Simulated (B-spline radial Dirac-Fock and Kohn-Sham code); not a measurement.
What relativity does to the binding energies of Bh⁴⁺

System: Bh⁴⁺ in the configuration [Rn] 5f14 6d3 (predicted ground configuration).

Both columns are ΔSCF binding energies of the configuration average from a radial finite-basis atomic code: non-relativistic Hartree-Fock with a point nucleus, and Dirac-Fock with a finite nucleus and the Coulomb interaction alone, averaged over the two j levels with weights 2j+1.

```tsv
shell	Hartree-Fock (eV)	Dirac-Fock (eV)	shift (eV)	shift (%)
1s	138220.1	170160.1	+31940.02	+23.11
2s	24917.4	34023.3	+9105.86	+36.54
2p	24201.0	27393.9	+3192.86	+13.19
3s	6700.1	9101.4	+2401.28	+35.84
3p	6339.2	7272.6	+933.37	+14.72
3d	5671.5	5642.5	-28.97	-0.51
4s	1901.6	2599.5	+697.93	+36.70
4p	1724.8	1990.3	+265.46	+15.39
4d	1395.3	1385.4	-9.86	-0.71
4f	932.0	860.8	-71.20	-7.64
5s	492.2	685.2	+193.00	+39.21
5p	415.5	482.1	+66.68	+16.05
5d	276.9	269.2	-7.69	-2.78
5f	102.1	85.46	-16.62	-16.28
6s	111.9	152.4	+40.45	+36.13
6p	85.57	96.52	+10.95	+12.80
6d	49.21	46.83	-2.38	-4.84
```

Relativity binds 1s, 2s, 2p, 3s, 3p, 4s, 4p, 5s, 5p, 6s, 6p more strongly, among those listed most of all 5s in relative terms, and 3d, 4d, 4f, 5d, 5f, 6d more weakly, because the contracted s and p shells screen the nucleus better.

Values without a named source are computed, but for edge energies of neutral atoms, which are taken from tables.
